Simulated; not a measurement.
```xyz
13

B     1.2032   -1.2773    1.6489
S     0.9313   -2.1508    0.1312
Si   -0.8788   -1.1749   -0.5931
B    -0.1219    0.5879   -1.1879
C    -0.1762    1.8862   -0.3438
H     2.1632   -1.5915    2.2829
H     0.4590   -0.4215    2.0224
H    -1.3929   -2.0482   -1.6818
H    -1.8729   -1.1507    0.5127
H     0.4353    0.5987   -2.2508
H     0.6875    2.5432   -0.4686
H    -1.0276    2.4344   -0.7870
H    -0.4093    1.7645    0.7148
```

The species carries charge 0 and has multiplicity 1.

List the ωB97M-V/def2-TZVPP orbital energies in eV. (An estimate is asked.)

The calculation gave: Occupied: -2426.76, -1807.15, -281.10, -220.78, -188.40, -188.21, -163.85, -163.79, -163.78, -148.23, -102.39, -102.33, -102.30, -23.37, -22.70, -17.98, -16.27, -15.63, -14.23, -14.01, -13.27, -12.75, -12.05, -11.50, -11.33, -10.49, -9.66. Lowest empty: -0.12, 0.52, 2.09, 2.48, 2.79, 3.08, 3.19, 3.36.

Wall-clock time of a run on this molecule (13 atoms): wB97M-V/def2-TZVPP single point, 24 s. It ran on 4 threads of Arm Neoverse N1. The host was shared with other jobs. The program was a development build.
